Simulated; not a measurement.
Calculated with an electronic-structure code (gas phase, PBE0-D4/def2-TZVP geometries, no zero-point term in ΔE). CCSD(T)/CBS is the MP2 limit (def2-TZVPP, def2-QZVPP) plus CCSD(T) − MP2 in def2-TZVPP, frozen cores. This one scheme is used for every species. Each species was taken in one conformer, which may not be the lowest.

`O[SiH](Cl)C1=CN1` → `C1=CN1` + `O[Si]Cl`  (silylene formation by 1,1-elimination)

```csv
species,HF/CBS(def2) energy (Eh)
`O[SiH](Cl)C1=CN1`,-955.94046
`C1=CN1`,-131.83985
`O[Si]Cl`,-824.03703
```

Work out ΔE.

ΔE = (-131.83985) + (-824.03703) − (-955.94046) = 0.06358 Eh = +1.73 eV. CCSD(T)/CBS gives +1.79 eV.

Largest T1 diagnostic among the species: 0.014.

The D4 term adds +0.17 eV with B3LYP and +0.09 eV with PBE0; it sums over pairs of atoms, weighted by their polarisabilities, and B3LYP, whose exchange is more repulsive, gets the larger term. From PBE to PBE0 (25 % exact exchange), in def2-TZVPP and without D4, ΔE moves by +0.17 eV.

B3LYP here is the variant with VWN-RPA as its local correlation; programs differ in this.

Wall times of runs on species here (4 to 10 atoms): PBE0-D4/def2-TZVPP single point (3 runs), 0.85 to 3.8 s each on 2 to 4 threads; CCSD(T)/def2-QZVPP single point, 39 s on 2 threads. They ran on Arm Neoverse V1 or Arm Neoverse V2 (where recorded). Some hosts were shared, so the times are rough. The program was a development build.
